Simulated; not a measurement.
`[SiH3][CH]1[NH][GeH2]1` + `CSBO` → `CSBO[SiH3]` + `[CH2]1[NH][GeH2]1`  (ligand exchange at the Si–C bond)

Isolated molecules relaxed with PBE0-D4/def2-TZVP; ΔE leaves out vibrations. CCSD(T)/CBS adds triple-zeta CCSD(T) − MP2 to the extrapolated MP2 energy (def2 sets, frozen cores). Functionals use def2-TZVPP. For Ge outer-core shells are correlated without core-valence functions, which leaves a few kJ/mol of doubt a bond. Scalar relativity is left out up to krypton. One conformer a species, not always the lowest.

```tsv
species	revPBE-D4 energy (Eh)
`[SiH3][CH]1[NH][GeH2]1`	-2463.32679
`CSBO`	-539.42485
`CSBO[SiH3]`	-830.10217
`[CH2]1[NH][GeH2]1`	-2172.67689
```

Task: Work out ΔE.

Result: ΔE = (-830.10217) + (-2172.67689) − (-2463.32679) − (-539.42485) = -0.02742 Eh = -72.0 kJ/mol. CCSD(T)/CBS gives -82.4 kJ/mol.

Largest T1 diagnostic among the species: 0.013.

From BLYP to BHLYP (50 % exact exchange), in def2-TZVPP and without D4, ΔE moves by −8.9 kJ/mol. In def2-TZVPP, CCSD(T) changes the Hartree–Fock value by +20.1 kJ/mol (the triples alone add +2.8 kJ/mol) and MP2 changes it by +20.5 kJ/mol.

Wall-clock times of runs on species here (8 to 12 atoms): revPBE-D4/def2-TZVPP single point (4 runs), 1.8 to 2.3 s each; PBE0-D4/def2-TZVP vibrational analysis (4 runs), 94 s to 2.8 min each. They ran on 2 to 4 threads of Arm Neoverse V1 or Arm Neoverse V2 (where recorded). Some hosts were shared, so the times are rough. The program was a development build.
